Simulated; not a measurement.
# Molecular dynamics of C2H5AlN2

input.yaml

```yaml
crystal:
  periodic: [false, false, false]
  atoms:
    - { symbol: "N", position_ang: [1.996402, -0.914792, -2.109676] }
    - { symbol: C, position_ang: [1.192854, -0.718341, -1.058393] }
    - { symbol: C, position_ang: [0.463347, -0.509594, -0.067922] }
    - { symbol: Al, position_ang: [-0.430853, -0.362334, 1.616427] }
    - { symbol: "N", position_ang: [-1.536694, 1.221982, 1.592345] }
    - { symbol: H, position_ang: [2.235006, -1.878827, -2.357213] }
    - { symbol: H, position_ang: [1.895258, -0.293089, -2.916169] }
    - { symbol: H, position_ang: [-2.107299, -0.099413, 1.955608] }
    - { symbol: H, position_ang: [-1.803669, 1.617607, 2.504045] }
    - { symbol: H, position_ang: [-1.821154, 1.885599, 0.843947] }
basis:
  gaussian: { orbitals: def2-SVP }
hamiltonian:
  xc: pbe
  dispersion: d4
md:
  timestep: 0.5
  n_steps: 200
  ensemble: nve
  temperature: 300.0
  initial_velocities: maxwell_boltzmann
  seed: 5639
```

Launched with:

```bash
$ dft run input.yaml --threads 2 --pin off --max-ram 3072MiB --backend cpu --events-out ev --progress --plain --runs-dir out
```

It starts at the highest image of a converged band. Of that band: Neighbouring images differ by up to 1.9 eV, so the band resolves the path poorly. A vibrational analysis at the climbing image gives one clearly imaginary mode, 1252i cm⁻¹: a first-order saddle point.

Output, in part (step lines, the closing report, with atoms numbered from 0):

```
md step     0: t =     0.00 fs  T =   300.0 K  F+E_penalty+E_count = -11713.32057176 eV  E_kin = 0.310224 eV  conserved = -11713.01034777 eV  (31 SCF iters)
md step     1: t =     0.50 fs  T =   294.8 K  F+E_penalty+E_count = -11713.31510977 eV  E_kin = 0.304879 eV  conserved = -11713.01023089 eV  (32 SCF iters)
md step     2: t =     1.00 fs  T =   280.8 K  F+E_penalty+E_count = -11713.30024904 eV  E_kin = 0.290371 eV  conserved = -11713.00987839 eV  (33 SCF iters)
md step     3: t =     1.50 fs  T =   263.1 K  F+E_penalty+E_count = -11713.28152182 eV  E_kin = 0.272085 eV  conserved = -11713.00943654 eV  (33 SCF iters)
md step     4: t =     2.00 fs  T =   248.2 K  F+E_penalty+E_count = -11713.26580435 eV  E_kin = 0.256702 eV  conserved = -11713.00910198 eV  (33 SCF iters)
md step     5: t =     2.50 fs  T =   241.1 K  F+E_penalty+E_count = -11713.25829419 eV  E_kin = 0.249271 eV  conserved = -11713.00902280 eV  (33 SCF iters)
md step     6: t =     3.00 fs  T =   242.8 K  F+E_penalty+E_count = -11713.26024888 eV  E_kin = 0.251032 eV  conserved = -11713.00921701 eV  (33 SCF iters)
md step     7: t =     3.50 fs  T =   250.6 K  F+E_penalty+E_count = -11713.26869668 eV  E_kin = 0.259127 eV  conserved = -11713.00956952 eV  (33 SCF iters)
[... lines left out ...]
Total energy: -11715.23265993 eV, -430.5268593825 hartree
Atom 0 at     1.959679    -1.046664    -2.175783 Å, force     0.700745    -0.944208     2.228745 eV/Å
Atom 1 at     1.230870    -0.757222    -1.066911 Å, force     0.171211    -0.294522    -1.182599 eV/Å
Atom 2 at     0.470551    -0.550715    -0.097982 Å, force     0.391172     0.198195     0.310036 eV/Å
Atom 3 at    -0.521522    -0.244621     1.510119 Å, force    -1.459425    -0.486611     0.205700 eV/Å
Atom 4 at    -1.443714     1.359491     1.847142 Å, force     0.786626    -1.772331    -0.154724 eV/Å
Atom 5 at     2.794915    -1.669404    -2.085105 Å, force    -0.854333     0.573276    -0.065303 eV/Å
Atom 6 at     1.799026    -0.673756    -3.086072 Å, force    -0.382565     0.633253    -0.820611 eV/Å
Atom 7 at    -1.138071    -1.675583     2.424661 Å, force     0.823346     1.415750    -0.593660 eV/Å
Atom 8 at    -1.715104     1.888432     1.004480 Å, force    -0.162040     0.041199     0.448978 eV/Å
Atom 9 at    -2.236224     1.086248     2.455505 Å, force    -0.014735     0.635998    -0.376561 eV/Å
Dipole moment:     0.358744     0.010735    -0.644036 e Å
```

The steps, from the saved trajectory:

```
time (fs)  T (K)  potential energy less start (eV)  conserved less start (meV/atom)
      0.0    300                             0.000                             0.00
      3.0    243                             0.060                             0.11
      6.0    247                             0.056                             0.10
      9.0    364                            -0.065                             0.05
     12.0    622                            -0.331                             0.16
     15.0   1171                            -0.901                             0.04
     18.0   1735                            -1.484                            -0.05
     21.0   2025                            -1.784                             0.01
     24.0   2072                            -1.833                            -0.06
     27.0   1914                            -1.669                             0.01
     30.0   1756                            -1.505                             0.07
     33.0   1680                            -1.427                            -0.05
     36.0   1455                            -1.194                             0.00
     39.0   1084                            -0.809                             0.12
     42.0    930                            -0.652                             0.02
     45.0    866                            -0.584                             0.05
     48.0    774                            -0.489                             0.06
     51.0    761                            -0.476                             0.04
     54.0    909                            -0.629                             0.10
     57.0   1237                            -0.968                             0.03
     60.0   1570                            -1.312                             0.06
     63.0   1899                            -1.654                            -0.02
     66.0   1918                            -1.674                            -0.07
     69.0   1639                            -1.385                             0.03
     72.0   1370                            -1.106                             0.06
     75.0   1264                            -0.997                             0.01
     78.0   1205                            -0.936                            -0.03
     81.0    804                            -0.522                            -0.03
     84.0    428                            -0.130                             0.17
     87.0    786                            -0.503                            -0.02
     90.0   1004                            -0.727                             0.01
     93.0   1176                            -0.905                             0.05
     96.0   1512                            -1.253                             0.07
     99.0   2003                            -1.761                            -0.01
```

The run went to its last step. The conserved energy stayed within 0.24 meV per atom of its start (net change -0.013 meV per atom), so the integration is sound. The kinetic energy rose, since the run started high on the potential surface and went downhill. A run of 0.1 ps of so small a system gives no equilibrium averages. The orbitals stay closed-shell, which can raise the energy where a bond breaks towards radicals; this wasn't checked here.

Between its relaxed ends the band would form N5–H8 and break Al4–H8. These pairs go: N5–H8 1.48 → 3.10 Å, Al4–H8 1.73 → 1.81 Å. In the last frame they stand as before the step (other bonds may differ from the relaxed reactants and products). These pairs come and go: their bonding changes 6 times, last at 98 of 100 fs, so the outcome isn't settled. It ends as one piece, C2H5AlN2. Pairs count as bonded within 1.25 times the sum of covalent radii (0.12 Å more for H–H).

Last frame:

```xyz
10
Properties=species:S:1:pos:R:3
N 1.960 -1.047 -2.176
C 1.231 -0.757 -1.067
C 0.471 -0.551 -0.098
Al -0.521 -0.245 1.510
N -1.444 1.359 1.847
H 2.795 -1.669 -2.085
H 1.799 -0.674 -3.086
H -1.138 -1.676 2.425
H -1.715 1.888 1.004
H -2.236 1.086 2.455
```

Run time: 2.7 min on 2 threads of Intel(R) Xeon(R) 6975P-C (Granite Rapids), on a shared host, peak memory 0.15 GiB.
